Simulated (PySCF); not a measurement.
CH₃FO₃Si. Atoms are numbered in the order given.

```xyz
9

O      1.1898     1.6121     0.2427
C      1.5179     0.5786     0.7660
O      0.7874    -0.5378     0.7649
Si    -0.7102    -0.6434    -0.0449
O     -1.5065     0.7778     0.0235
F     -0.3337    -1.0603    -1.5585
H      2.4710     0.4398     1.3153
H     -1.4731    -1.7242     0.5846
H     -0.9250     1.5460    -0.0897
```

Geometry: ωB97X-D3(BJ)/def2-SVP. The structure was generated by enumeration; whether it is a known compound was not checked. One conformer was computed; it need not be the lowest.

Calculation: PySCF with PBE/def2-TZVP.

Atomic charges (e):

| atom | IAO | meta-Löwdin |
|---|---|---|
| O1 | -0.42 | -0.41 |
| C2 | 0.38 | 0.40 |
| O3 | -0.55 | -0.52 |
| Si4 | 1.49 | 1.36 |
| O5 | -0.77 | -0.72 |
| F6 | -0.51 | -0.48 |
| H7 | 0.14 | 0.11 |
| H8 | -0.14 | -0.10 |
| H9 | 0.38 | 0.36 |

Computed Mayer and Wiberg (Löwdin basis) orders of the bonds:
| bond | Mayer | Wiberg |
|---|---|---|
| O1–C2 | 1.99 | 2.74 |
| C2–O3 | 1.19 | 1.81 |
| O3–Si4 | 0.99 | 1.31 |
| Si4–O5 | 1.33 | 1.78 |
| Si4–F6 | 1.18 | 1.75 |
| C2–H7 | 0.94 | 0.88 |
| Si4–H8 | 0.95 | 0.92 |
| O5–H9 | 0.84 | 0.97 |
